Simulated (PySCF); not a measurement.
CH8FNSi2. Atoms are numbered in the order given.

```xyz
13

C      1.9943     0.6382    -1.5571
Si     0.6817    -0.6326    -1.0625
Si    -0.3915     0.0492     0.9042
N     -1.1986     1.5326     0.5615
F     -1.3946    -1.1614     1.3913
H      2.4591     0.3778    -2.5214
H      1.5393     1.6375    -1.6476
H      2.7900     0.6957    -0.7970
H      1.2923    -1.9829    -0.8946
H     -0.3525    -0.7363    -2.1369
H      0.5050     0.3136     2.0598
H     -1.5371     2.1329     1.3106
H     -1.7842     1.6244    -0.2655
```

Coordinates come from a TPSSh-D3(BJ)/def2-SVP optimisation. The structure was generated by enumeration; whether it is a known compound was not checked. One conformer was computed; it need not be the lowest.

All values below come from PBE/def2-TZVP (PySCF).

Atomic charges (e):

```json
[
 {"atom": "C1", "IAO": "-0.71", "meta-Löwdin": "-0.57"},
 {"atom": "Si2", "IAO": "0.40", "meta-Löwdin": "0.30"},
 {"atom": "Si3", "IAO": "0.98", "meta-Löwdin": "0.85"},
 {"atom": "N4", "IAO": "-0.83", "meta-Löwdin": "-0.70"},
 {"atom": "F5", "IAO": "-0.54", "meta-Löwdin": "-0.50"},
 {"atom": "H6", "IAO": "0.16", "meta-Löwdin": "0.13"},
 {"atom": "H7", "IAO": "0.16", "meta-Löwdin": "0.13"},
 {"atom": "H8", "IAO": "0.16", "meta-Löwdin": "0.13"},
 {"atom": "H9", "IAO": "-0.10", "meta-Löwdin": "-0.07"},
 {"atom": "H10", "IAO": "-0.10", "meta-Löwdin": "-0.08"},
 {"atom": "H11", "IAO": "-0.14", "meta-Löwdin": "-0.11"},
 {"atom": "H12", "IAO": "0.27", "meta-Löwdin": "0.24"},
 {"atom": "H13", "IAO": "0.27", "meta-Löwdin": "0.24"}
]
```

**Question.** Give the Mayer and Wiberg (Löwdin basis) orders of the bonds. (An estimate is asked for; the answer gives what the named calculation found.)

**Answer.** 
| bond | Mayer | Wiberg |
|---|---|---|
| C1–Si2 | 1.00 | 1.26 |
| Si2–Si3 | 0.94 | 1.05 |
| Si3–N4 | 1.21 | 1.59 |
| Si3–F5 | 1.10 | 1.68 |
| C1–H6 | 0.94 | 0.90 |
| C1–H7 | 0.94 | 0.90 |
| C1–H8 | 0.95 | 0.90 |
| Si2–H9 | 0.94 | 0.92 |
| Si2–H10 | 0.93 | 0.92 |
| Si3–H11 | 0.91 | 0.91 |
| N4–H12 | 0.91 | 0.95 |
| N4–H13 | 0.91 | 0.95 |
